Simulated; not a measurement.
The gradient vanishes at this geometry of C3H8Si2 (point group C1).

```xyz
13

Si     1.8481     0.3538    -0.1592
C      0.2385    -0.2234     0.6201
C     -1.9549    -0.0245    -0.3727
C     -0.7497    -0.9634    -0.3691
Si    -1.1765     1.0111     0.7580
H      2.5789     1.2795     0.7641
H      1.5501     1.0812    -1.4334
H      2.7564    -0.7987    -0.4695
H      0.4479    -0.8058     1.5302
H     -2.8556    -0.1593    -0.9660
H     -0.3039    -1.0812    -1.3757
H     -0.9788    -1.9778     0.0017
H     -1.4006     2.3086     1.4716
```
Charge 0, spin multiplicity 1.

### Question
A frequency calculation with PBE/def2-TZVP, restricted as run follows. What does it show?

### Answer
Minimum. Modes (cm⁻¹): 116, 149, 163, 286, 352, 498 (the lowest ones). Another start of this set ends 81.2 kJ/mol lower at this level (C1C[Si][SiH2]C1; C1).
